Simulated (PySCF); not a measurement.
BCl, triplet, at a GFN2-xTB geometry (the spin is typed, not shown lowest). Base run: DF-PBE0/aug-cc-pVDZ in PySCF.

Input for PySCF:
```python
from pyscf import gto, scf, dft
import numpy

mol = gto.M(
    atom='''
B    -0.00000000   -0.00000000   -1.29965053
Cl    0.00000000    0.00000000    0.38225016
''',
    basis='aug-cc-pvdz',
    spin=2,
    verbose=4,
)
print('smallest overlap eigenvalue', numpy.linalg.eigvalsh(mol.intor('int1e_ovlp'))[0])

mf = dft.UKS(mol)
mf.xc = 'pbe0'
mf = mf.density_fit(auxbasis='def2-universal-jkfit')
mf.kernel()
```

The base run was repeated with changes; each row names its change, and settings that it needs were set with it.

```json
[
 {"change": "base", "ΔE vs base (mEh)": "0.000", "basis functions": "50", "orbitals kept": "50", "dipole (D)": "0.05", "SCF cycles": "10", "outcome": "converged"},
 {"change": "remove_linear_dep_ threshold = 1e-5", "ΔE vs base (mEh)": "0.000", "basis functions": "50", "orbitals kept": "50", "dipole (D)": "0.05", "SCF cycles": "10", "outcome": "converged"},
 {"change": "remove_linear_dep_ threshold = 1e-2", "ΔE vs base (mEh)": "-", "basis functions": "50", "orbitals kept": "-", "dipole (D)": "-", "SCF cycles": "50", "outcome": "not converged"},
 {"change": "cart = on", "ΔE vs base (mEh)": "-1.812", "basis functions": "54", "orbitals kept": "54", "dipole (D)": "0.05", "SCF cycles": "9", "outcome": "converged"},
 {"change": "remove_linear_dep_ threshold = 1e-4", "ΔE vs base (mEh)": "0.000", "basis functions": "50", "orbitals kept": "50", "dipole (D)": "0.05", "SCF cycles": "10", "outcome": "converged"},
 {"change": "uncontracted = on (with basis='unc-aug-cc-pvdz')", "ΔE vs base (mEh)": "-4.258", "basis functions": "85", "orbitals kept": "85", "dipole (D)": "0.05", "SCF cycles": "10", "outcome": "converged"},
 {"change": "remove_linear_dep_ threshold = 1e-6", "ΔE vs base (mEh)": "0.000", "basis functions": "50", "orbitals kept": "50", "dipole (D)": "0.05", "SCF cycles": "10", "outcome": "converged"},
 {"change": "remove_linear_dep_ threshold = 1e-8", "ΔE vs base (mEh)": "0.000", "basis functions": "50", "orbitals kept": "50", "dipole (D)": "0.05", "SCF cycles": "10", "outcome": "converged"},
 {"change": "remove_linear_dep_ threshold = 1e-3", "ΔE vs base (mEh)": "0.000", "basis functions": "50", "orbitals kept": "50", "dipole (D)": "0.05", "SCF cycles": "10", "outcome": "converged"}
]
```

Open shells are given as the SCF converged; they aren't shown to be the lowest states, and a large step between rows can be another state.
